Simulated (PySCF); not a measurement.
Level of theory: B3LYP-D3(BJ)/def2-TZVP // PBE-D3(BJ)/def2-SVP (PySCF 2.14.0). Isolated molecules, 0 K electronic values unless said otherwise. B3LYP has the VWN-RPA correlation part, as in Gaussian. 

Reference species: [Hf(F)3(CH3)] (neutral, multiplicity 1).

```yaml
mean_distance_from_the_central_atom_to_its_bonded_neighbours: 1.991 Å
dipole_moment: 0.90 D
charge on the central atom (Mulliken): 1.53 e
```

Changed species: [Hf(F)3(Br)] (Y = Br; the reference has Y = CH3).

### Question
Predict the effect on the mean distance from the central atom to its bonded neighbours, dipole moment and charge on the central atom (Mulliken).

### Answer
the mean distance from the central atom to its bonded neighbours goes up by 0.068 Å, to 2.059 Å; the dipole moment decreases by 0.72 D, to 0.18 D; the charge on the central atom (Mulliken) increases by 0.07 e, to 1.60 e.
